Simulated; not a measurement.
Reactions of Cl$_{3}$GeH, SMILES `[Cl][GeH]([Cl])[Cl]`.

Calculated with an electronic-structure code (gas phase, PBE0-D4/def2-TZVP geometries, no zero-point term in ΔE). CCSD(T)/CBS is the MP2 limit (def2-TZVPP, def2-QZVPP) plus CCSD(T) − MP2 in def2-TZVPP, frozen cores. This one scheme is used for every species. Functionals use def2-TZVPP. Elements past krypton have def2 core potentials. For Ge, I, In, Mg, Se outer-core shells are correlated without core-valence functions, which leaves a few kJ/mol of doubt a bond. Scalar relativity is left out up to krypton. Each species was taken in one conformer, which may not be the lowest.

```
                                                                                     reaction  r2SCAN-D4 (kJ/mol)  B2PLYP (kJ/mol)  ωB97X-V (kJ/mol)
               `[Cl][GeH]([Cl])[Cl]` + `N#C[SiH2]P` → `N#[C][Ge]([Cl])([Cl])[Cl]` + `[SiH3]P`                  44               42                42
      `[Cl][GeH]([Cl])[Cl]` + `[Cl][GeH2][GeH3]` → `[Cl][GeH]([Cl])[GeH3]` + `[Cl][GeH2][Cl]`                  -6               -7                -7
                     `[Cl][GeH]([Cl])[Cl]` + `FC(I)CI` → `[Cl][Ge]([Cl])([Cl])[I]` + `CC(F)I`                -125             -122              -123
`[Cl][GeH]([Cl])[Cl]` + `CC(C)[NH][InH][Cl]` → `CC(C)[NH][Ge]([Cl])([Cl])[Cl]` + `[Cl][InH2]`                  -9               -5               -13
             `[Cl][GeH]([Cl])[Cl]` + `FBOC(F)(F)F` → `F[C](F)(F)[Ge]([Cl])([Cl])[Cl]` + `OBF`                   6                6                10
                                    `[Cl][GeH]([Cl])[Cl]` + H₂S → `[SH][GeH]([Cl])[Cl]` + HCl                  23               24                25
          `[Cl][GeH]([Cl])[Cl]` + `O[SiH2][SiH2]Cl` → `[Cl][GeH2][Cl]` + `O[SiH2][SiH](Cl)Cl`                 -28              -27               -28
            `[Cl][GeH]([Cl])[Cl]` + `C[O][Mg][SH]` → `[SH][Ge]([Cl])([Cl])[Cl]` + `C[O][MgH]`                  83               86                81
               `[Cl][GeH]([Cl])[Cl]` + `BC/N=C/[SeH]` → `[Cl][Ge]([Cl])([Cl])[SeH]` + `BCN=C`                 -80              -81               -82
      `[Cl][GeH]([Cl])[Cl]` + `O=C=[N][InH][Cl]` → `O=C=[N][GeH]([Cl])[Cl]` + `[Cl][InH][Cl]`                 -28              -28               -28
```

Q: Give the CCSD(T)/CBS values in the same order. (An estimate is asked.)

A: the program gave: 43, -7, -120, -2, 5, 21, -30, 87, -86, -26 kJ/mol.

Largest T1 diagnostic: 0.016, for `O=C=[N][InH][Cl]`.

Wall times of runs on species here (2 to 16 atoms): PBE0-D4/def2-TZVPP single point (30 runs), 0.2 to 13 s each on 2 to 5 threads, plus one NVIDIA H100 GPU for 3 of the runs; wB97X-V/def2-TZVPP single point (30 runs), 0.45 to 19 s each on 2 to 5 threads, plus one NVIDIA H100 GPU for 3 of the runs; PBE0-D4/def2-TZVP relaxation (30 runs), 0.6 to 61 s each on 2 to 5 threads, plus one NVIDIA H100 GPU for 4 of the runs; PBE0-D4/def2-TZVP vibrational analysis (28 runs), 1.5 s to 6.7 min each on 2 to 5 threads, plus one NVIDIA H100 GPU for 3 of the runs. They ran on various AMD EPYC, Arm Neoverse and Intel Xeon processors (where recorded). Some hosts and some GPUs were shared with other jobs. The program was a development build.
